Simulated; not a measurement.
Reactions of `O=C(O)C(F)(F)F`.

Computed with an electronic-structure code on PBE0-D4/def2-TZVP structures; ΔE is electronic, products minus reactants. CCSD(T)/CBS adds triple-zeta CCSD(T) − MP2 to the extrapolated MP2 energy (def2 sets, frozen cores). This one scheme is used for every species. For Br, Ge outer-core shells are correlated without core-valence functions, which leaves a few kJ/mol of doubt a bond. Scalar relativity is left out up to krypton. One conformer a species, not always the lowest.

Order these by ΔE at CCSD(T)/CBS, lowest first. (Estimate.)
A. `O=C(O)C(F)(F)F` + CH₃SH → `O=C(O)CS` + `FC(F)F`
B. `O=C(O)C(F)(F)F` + `Brc1ccccc1` → `O=C(O)c1ccc(Br)cc1` + `FC(F)F`
C. `O=C(O)C(F)(F)F` + H–F → `O=C(F)C(F)(F)F` + H₂O
D. `O=C(O)C(F)(F)F` + `[OH][GeH2][F]` → `[F][GeH2][O]C(F)(F)F` + `O=CO`

B (-51.7 kJ/mol), A (-34.3 kJ/mol), D (-24.5 kJ/mol), C (+37.1 kJ/mol).

Largest T1 diagnostic: 0.016, for `O=CO`.

Wall times of runs on species here: PBE0-D4/def2-TZVP vibrational analysis (10 runs), 0.8 s to 2.9 min each. They ran on 2 to 4 threads of various AMD EPYC, Arm Neoverse and Intel Xeon processors (where recorded), plus one NVIDIA H100 GPU for one of the runs. Some shared hosts and GPUs; development build.
